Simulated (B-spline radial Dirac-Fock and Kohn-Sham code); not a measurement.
**Ionisation of each subshell: Np⁸⁰⁺**

System: the Np⁸⁰⁺ ion in the configuration 1s2 2s2 2p6 3s2 3p1; nuclear rms radius 5.7436 fm (A = 237).

These are calculated numbers from an atomic code on a B-spline grid; the model is multi-electron Dirac-Fock with separately optimised hole states, Breit and Lamb-shift corrections added in first order. Correlation energy is missing from these numbers. Energies are counted from the vacuum level.

All terms are in eV, carry their sign (relaxation lowers the binding energy) and add up to the binding energy; ⟨r⟩ is the mean radius of the orbital in the initial state.

| subshell | −ε (Koopmans) | relaxation | Breit | QED | binding energy | ⟨r⟩ (bohr) |
| --- | --- | --- | --- | --- | --- | --- |
| K | 127476.5 | -33.02 | -484.03 | -267.16 | 126692.3 | 0.013 |
| L1 | 30120.8 | -5.23 | -58.83 | -45.93 | 30010.8 | 0.055 |
| L2 | 29384.4 | -8.21 | -98.33 | -4.41 | 29273.5 | 0.044 |
| L3 | 25233.2 | -5.30 | -49.23 | -6.63 | 25172.1 | 0.054 |
| M1 | 12184.3 | -0.44 | -15.04 | -12.61 | 12156.2 | 0.135 |
| M2,3 | 11202.9 | -0.43 | -15.95 | -2.17 | 11184.4 | 0.140 |

For the deepest level, K (1s), the Breit terms make up -0.382 % of the binding energy, QED -0.211 % and orbital relaxation -0.026 %.

Going to the tabulated ground configuration of the next ion removes an electron from M2,3 (3p), computed at 11184.4 eV. NIST lists 11930 ± 150 eV as the ionisation energy of this species (theoretical), +745.61 eV from the computed value. Where a p, d or f shell is open in either ion the computed value averages over both j values and all terms, while the table refers to the lowest levels; that difference holds spin-orbit splitting (largest in heavy or highly charged ions), term energies where several electrons share open shells, and correlation, and it can reach 10 % or more.
